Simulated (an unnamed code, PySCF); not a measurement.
System: BN, net charge 0, closed-shell singlet state (a low-lying excited state; the ground state of BN is the ³Π triplet). 
Geometry from a B3LYP-D3(BJ)/def2-TZVP (unnamed code) optimisation:
SMILES: B#N
```xyz
2

B      0.0000     0.0000    -0.7365
N      0.0000     0.0000     0.5261
```

Quantity: vertical ionisation energy (to the doublet state of charge +1; each state is the SCF solution reached for its spin; the UHF <S^2> is 1.82 for the doublet (pure: 0.75); for the doublet T1 is 0.125; for the singlet the Hartree-Fock reference is unstable and T1 is 0.078), in eV. Cores are frozen in MP2, double hybrids, RPA and coupled cluster. Open shells: UHF or UKS. Spin-orbit coupling is left out. No relativistic terms. 

| level | program | vertical ionisation energy (eV) |
|---|---|---|
| SVWN5/def2-TZVPD | unnamed code | 12.09 |
| PBE/def2-TZVPD | unnamed code | 11.74 |
| r2SCAN/def2-TZVPD | unnamed code | 11.35 |
| B3LYP/def2-TZVPD | unnamed code | 11.48 |
| PBE0/def2-TZVPD | unnamed code | 11.26 |
| BHLYP/def2-TZVPD | unnamed code | 10.46 |
| CAM-B3LYP/def2-TZVPD | unnamed code | 11.26 |
| wB97M-V/def2-TZVPD | unnamed code | 11.36 |
| wB97X-V/def2-TZVPD | unnamed code | 11.25 |
| CCSD/aug-cc-pVDZ | unnamed code | 11.57 |
| CCSD/def2-SVPD | unnamed code | 11.56 |
| CCSD/aug-cc-pVTZ | unnamed code | 11.65 |
| CCSD/def2-TZVPPD | unnamed code | 11.63 |
| CCSD/aug-cc-pVQZ | unnamed code | 11.69 |
| CCSD/def2-QZVPPD | unnamed code | 11.67 |
| CCSD(T)/def2-SVPD | unnamed code | 12.24 |
| CCSD(T)/aug-cc-pVTZ | unnamed code | 12.28 |
| CCSD(T)/def2-TZVPPD | unnamed code | 12.26 |
| CCSD(T)/aug-cc-pVQZ | unnamed code | 12.32 |
| CCSD(T)/def2-QZVPPD | unnamed code | 12.31 |

For comparison, minus the highest occupied orbital energy (PySCF): 7.56 eV at TPSS/def2-TZVPD, 9.52 eV at MN15/def2-TZVPD, 11.58 eV at HF/def2-TZVPD.
